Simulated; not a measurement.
Isolated molecules relaxed with PBE0-D4/def2-TZVP; ΔE leaves out vibrations. CCSD(T)/CBS adds triple-zeta CCSD(T) − MP2 to the extrapolated MP2 energy (def2 sets, frozen cores). Functionals use def2-TZVPP. B3LYP here is the variant with VWN-RPA as its local correlation; programs differ in this. Each species was taken in one conformer, which may not be the lowest.

Reaction (isomerisation): `O[SiH2]C[SiH](O)F` → `CO[SiH](F)O[SiH3]`

`O[SiH2]C[SiH](O)F`:

Z-matrix (Å, degrees):
```
Si
C 1 1.857
O 1 1.666 2 105.2
H 1 1.489 2 112.2 3 119.0
H 1 1.487 2 111.4 3 -119.4
Si 2 1.861 1 114.2 3 42.5
H 2 1.096 1 108.9 3 -78.3
H 2 1.096 1 108.7 3 165.0
H 3 0.958 1 118.1 2 -179.6
O 6 1.626 2 111.0 1 -55.0
F 6 1.602 2 106.5 1 66.0
H 6 1.477 2 114.1 1 -176.6
H 10 0.967 6 113.9 2 35.8
```

`CO[SiH](F)O[SiH3]`:

Z-matrix (Å, degrees):
```
C
O 1 1.412
H 1 1.090 2 108.1
H 1 1.094 2 111.1 3 119.3
H 1 1.095 2 111.4 3 -119.1
Si 2 1.621 1 125.6 3 175.7
O 6 1.608 2 107.9 1 175.4
F 6 1.592 2 109.3 1 56.3
H 6 1.472 2 112.8 1 -62.2
Si 7 1.644 6 144.6 2 -22.3
H 10 1.482 7 107.5 6 -167.0
H 10 1.484 7 109.8 6 73.6
H 10 1.484 7 110.3 6 -47.3
```

```tsv
species	B3LYP energy (Eh)
`O[SiH2]C[SiH](O)F`	-871.98352
`CO[SiH](F)O[SiH3]`	-871.99123
```

Question: Work out ΔE.

Answer: ΔE = (-871.99123) − (-871.98352) = -0.00771 Eh = -20.2 kJ/mol. CCSD(T)/CBS gives -4.6 kJ/mol.

Largest T1 diagnostic among the species: 0.011.

From PBE to PBE0 (25 % exact exchange), in def2-TZVPP and without D4, ΔE moves by −4.3 kJ/mol. The D4 term adds +5.8 kJ/mol with B3LYP and +2.9 kJ/mol with PBE0; it sums over pairs of atoms, weighted by their polarisabilities, and B3LYP, whose exchange is more repulsive, gets the larger term.

Wall-clock times of runs on species here (13 atoms): PBE0-D4/def2-TZVPP single point (2 runs), 4.8 to 8 s each; CCSD(T)/def2-TZVPP single point (2 runs), 8.5 to 14 s each; PBE0-D4/def2-TZVP relaxation (2 runs), 35 to 97 s each. They ran on one NVIDIA H100 GPU, with 2 threads of AMD EPYC 7R13. The hosts and some GPUs were shared, so the times are rough. The program was a development build.
